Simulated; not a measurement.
Born–Oppenheimer molecular dynamics of Cl$_{2}$H$_{2}$OSn (6 atoms, charge 0, multiplicity 1). It starts from a relaxed structure.

Theory: RKS B3LYP/def2-SVP.

| Item | Value |
| --- | --- |
| ensemble | NVE (velocity Verlet) |
| time step | 0.5 fs |
| steps asked | 150 |
| starting velocities drawn for | 300 K |
| seed | 90414 |

Frames 5 fs apart, positions in Å, forces in eV/Å.

Velocities at 5.0 fs (Å/ps):

```
Sn 0.70 -1.58 0.49
O -0.37 4.43 3.55
H -14.54 28.62 -8.93
Cl 0.70 2.34 -0.67
H -2.86 -7.71 -2.55
Cl -2.36 0.36 -2.25
```

```xyz
6
Properties=species:S:1:pos:R:3:forces:R:3 time_fs=5.0 energy_less_start_eV=0.015 T=271
Sn -0.154 0.072 -0.061 -0.29 0.36 0.08
O -0.471 0.239 1.898 -0.13 0.41 -0.61
H -0.170 -0.520 2.400 0.19 -0.45 0.26
Cl 2.156 -0.163 -0.460 0.00 -0.01 0.01
H -0.815 1.485 -0.821 0.19 -0.32 0.21
Cl -1.211 -1.872 -0.885 0.04 0.01 0.05
6
Properties=species:S:1:pos:R:3:forces:R:3 time_fs=10.0 energy_less_start_eV=0.047 T=210
Sn -0.151 0.064 -0.059 -0.14 -0.10 0.48
O -0.476 0.270 1.906 0.52 -1.31 0.38
H -0.185 -0.523 2.449 -0.43 1.22 -0.92
Cl 2.160 -0.152 -0.463 0.00 -0.04 0.02
H -0.813 1.423 -0.816 -0.03 0.21 -0.06
Cl -1.223 -1.870 -0.896 0.09 0.02 0.10
6
Properties=species:S:1:pos:R:3:forces:R:3 time_fs=15.0 energy_less_start_eV=0.075 T=159
Sn -0.148 0.056 -0.055 -0.18 -0.09 0.55
O -0.478 0.294 1.911 -0.51 1.63 -1.90
H -0.225 -0.440 2.422 0.64 -1.81 1.25
Cl 2.163 -0.140 -0.466 -0.02 -0.06 0.04
H -0.813 1.401 -0.820 -0.06 0.30 -0.10
Cl -1.234 -1.868 -0.907 0.13 0.04 0.15
6
Properties=species:S:1:pos:R:3:forces:R:3 time_fs=20.0 energy_less_start_eV=0.088 T=133
Sn -0.146 0.049 -0.050 -0.43 0.48 0.03
O -0.481 0.323 1.902 0.58 -1.75 0.70
H -0.219 -0.476 2.471 -0.49 1.56 -1.15
Cl 2.166 -0.129 -0.469 -0.01 -0.09 0.05
H -0.823 1.435 -0.841 0.19 -0.25 0.19
Cl -1.244 -1.866 -0.916 0.15 0.05 0.18
6
Properties=species:S:1:pos:R:3:forces:R:3 time_fs=25.0 energy_less_start_eV=0.072 T=163
Sn -0.144 0.042 -0.046 -0.31 0.40 -0.13
O -0.480 0.341 1.892 -0.40 1.23 -1.38
H -0.249 -0.390 2.428 0.48 -1.49 1.15
Cl 2.170 -0.119 -0.472 -0.03 -0.12 0.07
H -0.794 1.424 -0.826 0.08 -0.08 0.07
Cl -1.253 -1.863 -0.924 0.18 0.07 0.22
6
Properties=species:S:1:pos:R:3:forces:R:3 time_fs=30.0 energy_less_start_eV=0.074 T=159
Sn -0.143 0.035 -0.041 0.00 -0.04 -0.26
O -0.480 0.362 1.874 0.29 -1.18 0.87
H -0.243 -0.403 2.465 -0.28 0.95 -0.70
Cl 2.173 -0.109 -0.474 -0.03 -0.16 0.08
H -0.749 1.402 -0.799 -0.17 0.37 -0.22
Cl -1.261 -1.861 -0.930 0.19 0.07 0.23
6
Properties=species:S:1:pos:R:3:forces:R:3 time_fs=35.0 energy_less_start_eV=0.067 T=171
Sn -0.142 0.029 -0.037 -0.12 0.48 -0.82
O -0.479 0.375 1.860 -0.04 -0.26 0.46
H -0.255 -0.349 2.464 0.00 0.05 -0.02
Cl 2.175 -0.101 -0.475 -0.04 -0.19 0.09
H -0.734 1.443 -0.811 0.02 -0.15 0.04
Cl -1.267 -1.857 -0.936 0.19 0.07 0.24
6
Properties=species:S:1:pos:R:3:forces:R:3 time_fs=40.0 energy_less_start_eV=0.090 T=127
Sn -0.141 0.024 -0.035 -0.12 0.69 -1.04
O -0.479 0.386 1.853 -0.24 0.32 0.12
H -0.260 -0.308 2.472 0.18 -0.52 0.44
Cl 2.178 -0.094 -0.476 -0.05 -0.21 0.10
H -0.719 1.459 -0.818 0.06 -0.33 0.14
Cl -1.273 -1.853 -0.939 0.18 0.04 0.24
6
Properties=species:S:1:pos:R:3:forces:R:3 time_fs=45.0 energy_less_start_eV=0.123 T=64
Sn -0.141 0.020 -0.035 0.15 0.16 -0.68
O -0.481 0.396 1.851 0.27 -1.28 1.68
H -0.246 -0.314 2.521 -0.35 1.11 -1.15
Cl 2.180 -0.088 -0.476 -0.05 -0.23 0.11
H -0.696 1.413 -0.802 -0.18 0.25 -0.18
Cl -1.277 -1.849 -0.941 0.16 -0.01 0.23
6
Properties=species:S:1:pos:R:3:forces:R:3 time_fs=50.0 energy_less_start_eV=0.135 T=42
Sn -0.140 0.017 -0.036 0.05 0.43 -0.45
O -0.483 0.400 1.862 -0.63 1.46 -1.38
H -0.252 -0.251 2.481 0.62 -1.72 1.58
Cl 2.182 -0.083 -0.475 -0.07 -0.23 0.11
H -0.708 1.409 -0.818 -0.12 0.12 -0.09
Cl -1.280 -1.845 -0.941 0.15 -0.06 0.22
6
Properties=species:S:1:pos:R:3:forces:R:3 time_fs=55.0 energy_less_start_eV=0.141 T=31
Sn -0.139 0.014 -0.038 -0.19 0.95 -0.46
O -0.488 0.407 1.870 0.53 -1.60 1.32
H -0.212 -0.306 2.536 -0.50 1.33 -1.36
Cl 2.183 -0.081 -0.474 -0.07 -0.22 0.11
H -0.745 1.426 -0.851 0.12 -0.34 0.20
Cl -1.282 -1.841 -0.940 0.12 -0.14 0.19
6
Properties=species:S:1:pos:R:3:forces:R:3 time_fs=60.0 energy_less_start_eV=0.114 T=81
Sn -0.139 0.013 -0.041 -0.14 0.74 0.04
O -0.490 0.404 1.885 -0.41 0.87 -1.45
H -0.206 -0.265 2.479 0.53 -1.23 1.11
Cl 2.184 -0.079 -0.472 -0.09 -0.21 0.11
H -0.762 1.382 -0.846 0.00 0.03 0.01
Cl -1.283 -1.838 -0.937 0.11 -0.20 0.18
```

Of the whole run (75 fs, mean temperature of the second half 82 K): The conserved energy stayed within 0.29 meV per atom of its start (net change 0.024 meV per atom), so the integration is sound. A run of 0.075 ps of so small a system gives no equilibrium averages.

Time of the run: 10 min on 1 thread of Arm Neoverse V1, on a shared host, peak memory 0.19 GiB.
